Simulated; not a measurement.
Consider the redistribution: `[OH][Ge]([OH])([OH])[Cl]` + `CB(C)[SiH3]` → `[OH][Ge]([OH])([OH])[SiH3]` + `CB(C)Cl`.

Program: an electronic-structure code. Geometries: PBE0-D4/def2-TZVP. ΔE: electronic, gas phase. CBS: MP2 limit from def2 TZ/QZ plus the TZ coupled-cluster correction, frozen cores. Functionals use def2-TZVPP. B3LYP here is the variant with VWN-RPA as its local correlation; programs differ in this. For Ge outer-core shells are correlated without core-valence functions, which leaves a few kJ/mol of doubt a bond. Scalar relativity is left out up to krypton. Each species was taken in one conformer, which may not be the lowest.

`[OH][Ge]([OH])([OH])[Cl]`:

```xyz
8

O     1.122   -1.195    0.567
Ge   -0.037   -0.010    0.016
O     0.438    1.567    0.596
O    -0.053    0.002   -1.730
Cl   -1.990   -0.500    0.761
H     0.879   -2.096    0.337
H     0.370    1.654    1.550
H    -0.729    0.578   -2.097
```

`CB(C)[SiH3]`:

```xyz
13

C    -0.967    0.599    1.191
B    -0.158    0.094   -0.044
C    -0.742    0.222   -1.485
Si    1.653   -0.772    0.268
H    -0.752    0.101    2.139
H    -0.640    1.644    1.323
H    -2.049    0.639    1.030
H     0.000    0.418   -2.264
H    -1.149   -0.776   -1.720
H    -1.573    0.926   -1.578
H     1.434   -2.177    0.731
H     2.525   -0.835   -0.940
H     2.418   -0.082    1.348
```

`[OH][Ge]([OH])([OH])[SiH3]`:

Z-matrix (Å, degrees):
```
Ge
O 1 1.777
O 1 1.777 2 106.9
O 1 1.777 2 106.9 3 114.1
Si 1 2.380 2 112.0 3 -122.9
H 2 0.962 1 110.8 3 -2.9
H 3 0.961 1 110.8 2 111.1
H 4 0.961 1 110.8 2 -2.9
H 5 1.484 1 108.7 2 -53.9
H 5 1.484 1 108.7 2 66.1
H 5 1.484 1 108.7 2 -173.9
```

`CB(C)Cl`:

```xyz
10

C     0.020   -0.485    1.303
B    -0.192    0.478    0.097
C     0.132    0.106   -1.380
Cl   -0.841    2.092    0.426
H     0.809   -1.219    1.120
H    -0.910   -1.058    1.424
H     0.199    0.024    2.251
H    -0.465    0.647   -2.115
H     1.181    0.385   -1.558
H     0.067   -0.969   -1.566
```

Question: Is it downhill or uphill in electronic energy at CCSD(T)/CBS, and by how much? (An estimate is asked.)

Answer: Computed: Downhill: ΔE = -66.1 kJ/mol.

Question: What do these levels give: r2SCAN-D4, B3LYP-D4, ωB97X-V, ωB97M-V, r2SCAN, PBE0, B3LYP, MP2/def2-TZVPP, CCSD/def2-TZVPP, HF/def2-QZVPP, SCS-MP2/def2-QZVPP, CCSD/CBS(def2)? (Estimate.)

Answer: the program gave: r2SCAN-D4 -62.8, B3LYP-D4 -66.0, ωB97X-V -62.3, ωB97M-V -65.3, r2SCAN -63.1, PBE0 -64.3, B3LYP -67.6, MP2/def2-TZVPP -64.4, CCSD/def2-TZVPP -59.9, HF/def2-QZVPP -51.6, SCS-MP2/def2-QZVPP -63.8, CCSD/CBS(def2) -65.0 kJ/mol.

Largest T1 diagnostic among the species: 0.013.

From PBE to PBE0 (25 % exact exchange), in def2-TZVPP and without D4, ΔE moves by +4.4 kJ/mol. In def2-TZVPP, CCSD(T) changes the Hartree–Fock value by −8.7 kJ/mol (the triples alone add −1.1 kJ/mol) and MP2 changes it by −12.1 kJ/mol.

Wall times of runs on species here (8 to 13 atoms): PBE0-D4/def2-TZVPP single point (4 runs), 1.9 to 5.5 s each on 2 to 4 threads; r2SCAN-D4/def2-TZVPP single point (4 runs), 3.5 to 6.5 s each on 2 to 4 threads; wB97X-V/def2-TZVPP single point (4 runs), 5.5 to 12 s each on 2 to 4 threads; MP2/def2-QZVPP single point (4 runs), 2.8 to 18 s each on 2 to 4 threads, plus one NVIDIA H100 GPU for 2 of the runs; CCSD(T)/def2-TZVPP single point (4 runs), 2.8 to 86 s each on 2 to 4 threads, plus one NVIDIA H100 GPU for 2 of the runs; PBE0-D4/def2-TZVP vibrational analysis (2 runs), 86 s to 1.8 min each on 4 threads. They ran on various AMD EPYC and Arm Neoverse processors. The hosts and some GPUs were shared, and the program was a development build.
